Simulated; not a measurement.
Species: the rutherfordium ion Rf2+. Configuration: [Rn] 5f14 7s2 (the NIST ground configuration). Calculated with a radial shooting solver on a logarithmic mesh with Libxc functionals: Dirac Kohn-Sham, PBE, spin-unpolarised, spherical densities, finite nucleus; Fermi nuclear charge, rms radius 5.95 fm (estimated from 0.836 A^(1/3) + 0.57 fm).

Spin-orbit splittings of the eigenvalues, e(l+1/2) - e(l-1/2), with zeta = 2 splitting/(2l+1) and mean radii in bohr:

\begin{tabular}{lrrrrr}
shell & occ. & splitting (eV) & zeta (eV) & <r> j=l-1/2 & <r> j=l+1/2 \\ \hline
2p & 6 & 7192 & 4794 & 0.03662 & 0.04863 \\
3p & 6 & 1709 & 1139 & 0.1130 & 0.1344 \\
3d & 10 & 317.5 & 127.0 & 0.1151 & 0.1211 \\
4p & 6 & 472.0 & 314.7 & 0.2575 & 0.2977 \\
4d & 10 & 81.68 & 32.67 & 0.2903 & 0.3016 \\
4f & 14 & 23.21 & 6.631 & 0.2826 & 0.2879 \\
5p & 6 & 126.4 & 84.28 & 0.5391 & 0.6224 \\
5d & 10 & 18.46 & 7.383 & 0.6732 & 0.7009 \\
5f & 14 & 2.996 & 0.8559 & 0.9244 & 0.9529 \\
6p & 6 & 20.79 & 13.86 & 1.254 & 1.515 \\
\end{tabular}

Cost: the calculation behind this took 0.21 s on one thread (processor not recorded).
